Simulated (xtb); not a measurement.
xtb input (GFN2-xTB):

```bash
xtb mol.xyz --gfn 2 --ohess tight --chrg -1 --uhf 0
```
mol.xyz:
```
4

F     -0.65501167     1.14104310    -0.25255926
C     -0.16113306     0.05169515     0.37091119
F     -0.81866984    -1.03405696    -0.18205401
Cl     1.61635291    -0.08709348     0.06907841
```

Output:

```
-----------------------------------------------------------
     |                   =====================                   |
     |                           x T B                           |
     |                   =====================                   |
     |                         S. Grimme                         |
     |          Mulliken Center for Theoretical Chemistry        |
     |                    University of Bonn                     |
      -----------------------------------------------------------

   xtb is free software: you can redistribute it and/or modify it under
   the terms of the GNU Lesser General Public License as published by
   the Free Software Foundation, either version 3 of the License, or
   (at your option) any later version.

   xtb is distributed in the hope that it will be useful,
   but WITHOUT ANY WARRANTY; without even the implied warranty of
   MERCHANTABILITY or FITNESS FOR A PARTICULAR PURPOSE.  See the
   GNU Lesser General Public License for more details.

   Cite this work as:
   * C. Bannwarth, E. Caldeweyher, S. Ehlert, A. Hansen, P. Pracht,
     J. Seibert, S. Spicher, S. Grimme, WIREs Comput. Mol. Sci., 2020, 11,
     e01493. DOI: 10.1002/wcms.1493

   for GFN2-xTB:
   * C. Bannwarth, S. Ehlert and S. Grimme., J. Chem. Theory Comput., 2019,
     15, 1652-1671. DOI: 10.1021/acs.jctc.8b01176
   for GFN1-xTB:
   * S. Grimme, C. Bannwarth, P. Shushkov, J. Chem. Theory Comput., 2017,
     13, 1989-2009. DOI: 10.1021/acs.jctc.7b00118
   for GFN0-xTB:
   * P. Pracht, E. Caldeweyher, S. Ehlert, S. Grimme, ChemRxiv, 2019, preprint.
     DOI: 10.26434/chemrxiv.8326202.v1
   for GFN-FF:
   * S. Spicher and S. Grimme, Angew. Chem. Int. Ed., 2020, 59, 15665-15673.
     DOI: 10.1002/anie.202004239

   for ALPB and GBSA implicit solvation:
   * S. Ehlert, M. Stahn, S. Spicher, S. Grimme, J. Chem. Theory Comput.,
     2021, 17, 4250-4261. DOI: 10.1021/acs.jctc.1c00471

   for ddCOSMO and CPCM-X implicit solvation:
   * M. Stahn, S. Ehlert, S. Grimme, J. Phys. Chem. A,
     2023, XX, XXXX-XXXX. DOI: 10.1021/acs.jpca.3c04382

   for DFT-D4:
   * E. Caldeweyher, C. Bannwarth and S. Grimme, J. Chem. Phys., 2017,
     147, 034112. DOI: 10.1063/1.4993215
   * E. Caldeweyher, S. Ehlert, A. Hansen, H. Neugebauer, S. Spicher,
     C. Bannwarth and S. Grimme, J. Chem. Phys., 2019, 150, 154122.
     DOI: 10.1063/1.5090222
   * E. Caldeweyher, J.-M. Mewes, S. Ehlert and S. Grimme, Phys. Chem. Chem. Phys.
     2020, 22, 8499-8512. DOI: 10.1039/D0CP00502A

   for sTDA-xTB:
   * S. Grimme and C. Bannwarth, J. Chem. Phys., 2016, 145, 054103.
     DOI: 10.1063/1.4959605

   in the mass-spec context:
   * V. Asgeirsson, C. Bauer and S. Grimme, Chem. Sci., 2017, 8, 4879.
[...]
 ---------------------------------------------------------------------------
     1   9 F    0.988 --     2 C    0.919
     2   6 C    2.636 --     3 F    0.920     1 F    0.919     4 Cl   0.797
     3   9 F    0.989 --     2 C    0.920
     4  17 Cl   0.865 --     2 C    0.797
 ---------------------------------------------------------------------------

Topologies differ in total number of bonds
Writing topology from bond orders to xtbtopo.mol

molecular dipole:
                 x           y           z       tot (Debye)
 q only:       -0.478       0.011       0.346
   full:       -0.532      -0.000      -0.074       1.364
molecular quadrupole (traceless):
                xx          xy          yy          xz          yz          zz
 q only:       -3.782       0.208      -0.069      -0.765       0.212       3.852
  q+dip:       -4.299       0.264       0.256      -0.756       0.185       4.044
   full:       -3.760       0.234       0.388      -0.809       0.159       3.371

           -------------------------------------------------
          |                Geometry Summary                 |
           -------------------------------------------------

      molecular mass/u    :       85.4604798
   center of mass at/Å    :        0.3240005      -0.0059536      -0.0324540
  moments of inertia/u·Å² :        0.4953399E+02   0.1092802E+03   0.1497752E+03
rotational constants/cm⁻¹ :        0.3403245E+00   0.1542606E+00   0.1125529E+00

           -------------------------------------------------
          |               Frequency Printout                |
           -------------------------------------------------
 projected vibrational frequencies (cm⁻¹)
eigval :       -0.00    -0.00    -0.00     0.00     0.00     0.00
eigval :      301.67   315.67   498.81   589.94   798.00   947.84
 reduced masses (amu)
   1: 23.29   2: 19.59   3: 20.45   4: 23.11   5: 25.00   6: 34.55   7: 21.50   8: 27.29
   9: 18.65  10: 14.21  11: 14.21  12: 14.54
 IR intensities (km·mol⁻¹)
   1:  9.21   2:  3.58   3:  0.94   4:  9.39   5:  6.35   6:  4.95   7:  0.88   8:  4.32
   9:  3.28  10:141.00  11:202.07  12:156.08
 Raman intensities (Ä⁴*amu⁻¹)
   1:  0.00   2:  0.00   3:  0.00   4:  0.00   5:  0.00   6:  0.00   7:  0.00   8:  0.00
   9:  0.00  10:  0.00  11:  0.00  12:  0.00
 output can be read by thermo (or use thermo option).
 writing <g98.out> molden fake output.
 recommended (thermochemical) frequency scaling factor: 1.0
           -------------------------------------------------
          |             Thermodynamic Functions             |
           -------------------------------------------------

cs  symmetry found (for desy threshold:  0.10E+00) used in thermo

          ...................................................
          :                      SETUP                      :
          :.................................................:
          :  # frequencies                           6      :
          :  # imaginary freq.                       0      :
          :  linear?                             false      :
          :  only rotor calc.                    false      :
          :  symmetry                               cs      :
          :  rotational number                       1      :
          :  scaling factor                  1.0000000      :
          :  rotor cutoff                   50.0000000 cm⁻¹ :
          :  imag. cutoff                  -20.0000000 cm⁻¹ :
          :.................................................:

    mode    ω/cm⁻¹     T·S(HO)/kcal·mol⁻¹    T·S(FR)/kcal·mol⁻¹   T·S(vib)
   ------------------------------------------------------------------------
Note: The following floating-point exceptions are signalling: IEEE_UNDERFLOW_FLAG IEEE_DENORMAL
normal termination of xtb
   ------------------------------------------------------------------------

   temp. (K)  partition function   enthalpy   heat capacity  entropy
                                   cal/mol     cal/K/mol   cal/K/mol   J/K/mol
 298.15  VIB   2.01                  836.846      6.711      4.193
         ROT  0.688E+05              888.752      2.981     25.116
         INT  0.138E+06             1725.599      9.692     29.310
         TR   0.764E+27             1481.254      4.968     39.232
         TOT                        3206.8525    14.6604    68.5418   286.7787

       T/K    H(0)-H(T)+PV         H(T)/Eh          T*S/Eh         G(T)/Eh
   ------------------------------------------------------------------------
    298.15    0.511044E-02    0.129745E-01    0.325664E-01   -0.195919E-01
   ------------------------------------------------------------------------

         :::::::::::::::::::::::::::::::::::::::::::::::::::::
         ::                  THERMODYNAMIC                  ::
         :::::::::::::::::::::::::::::::::::::::::::::::::::::
         :: total free energy         -16.363460945469 Eh   ::
         ::.................................................::
         :: total energy              -16.343869071599 Eh   ::
         :: zero point energy           0.007864081015 Eh   ::
         :: G(RRHO) w/o ZPVE           -0.027455954886 Eh   ::
         :: G(RRHO) contrib.           -0.019591873871 Eh   ::
         :::::::::::::::::::::::::::::::::::::::::::::::::::::

optimized geometry written to: xtbopt.xyz

           -------------------------------------------------
          | TOTAL ENERGY              -16.343869071599 Eh   |
          | TOTAL ENTHALPY            -16.330894545904 Eh   |
          | TOTAL FREE ENERGY         -16.363460945469 Eh   |
          | GRADIENT NORM               0.000264308645 Eh/α |
          | HOMO-LUMO GAP               5.370629763848 eV   |
           -------------------------------------------------

------------------------------------------------------------------------
------------------------------------------------------------------------
 total:
 SCF:
 ANC optimizer:
 analytical hessian:
```
